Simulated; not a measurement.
`O[SiH2][SiH2]Cl` and `C=N[SiH2][SiH2]O` differ in one atom or group.

PBE0-D4/def2-TZVP geometries, multiplicity 1. Each molecule was computed in one conformer, which needn't be the lowest.

```
                                          property  `O[SiH2][SiH2]Cl`
             HOMO–LUMO gap (B3LYP/def2-TZVPP) / eV               6.58
    zero-point energy (PBE0-D4/def2-TZVP) / kJ/mol              131.7
                HOMO energy (PBE0/def2-TZVPP) / eV              -7.94
                LUMO energy (PBE0/def2-TZVPP) / eV              -0.99
size of the dipole moment (ωB97M-V/def2-TZVPP) / D               0.74
                 LUMO energy (PBE/def2-TZVPP) / eV              -1.84
```

**Question.** What does the change do to each property? (Estimate.)

**Answer.** The program gave:
```json
{"property": "HOMO–LUMO gap (B3LYP/def2-TZVPP) / eV", "`C=N[SiH2][SiH2]O`": "5.77", "shift": "-0.81"}
{"property": "zero-point energy (PBE0-D4/def2-TZVP) / kJ/mol", "`C=N[SiH2][SiH2]O`": "208.8", "shift": "77.1"}
{"property": "HOMO energy (PBE0/def2-TZVPP) / eV", "`C=N[SiH2][SiH2]O`": "-7.51", "shift": "0.43"}
{"property": "LUMO energy (PBE0/def2-TZVPP) / eV", "`C=N[SiH2][SiH2]O`": "-1.29", "shift": "-0.30"}
{"property": "size of the dipole moment (ωB97M-V/def2-TZVPP) / D", "`C=N[SiH2][SiH2]O`": "2.65", "shift": "1.91"}
{"property": "LUMO energy (PBE/def2-TZVPP) / eV", "`C=N[SiH2][SiH2]O`": "-2.37", "shift": "-0.53"}
```

With PBE0 the HOMO rises by 0.43 eV and the LUMO falls by 0.30 eV, so the gap narrows by about 0.73 eV. PBE moves the HOMO by 0.59 eV and ωB97M-V by 0.17 eV. The zero-point energy changes by 77.1 kJ/mol with +9 modes. Dipoles are sizes alone; their direction can turn.

B3LYP here is the variant with VWN-RPA as its local correlation; programs differ in this.

Positive LUMOs are unbound, so they and the gaps depend on the basis.

Wall-clock times of runs on species here (9 to 12 atoms): PBE0-D4/def2-TZVPP single point (2 runs), 2.7 to 3.6 s each; B97M-V/def2-TZVPP single point (2 runs), 6.5 to 11 s each; wB97M-V/def2-TZVPP single point (2 runs), 10 to 13 s each; PBE0-D4/def2-TZVP relaxation (2 runs), 32 to 84 s each; PBE0-D4/def2-TZVP vibrational analysis (2 runs), 93 s to 3 min each. They ran on 2 to 4 threads of Arm Neoverse V1 (where recorded). Some hosts were shared with other jobs. The program was a development build.
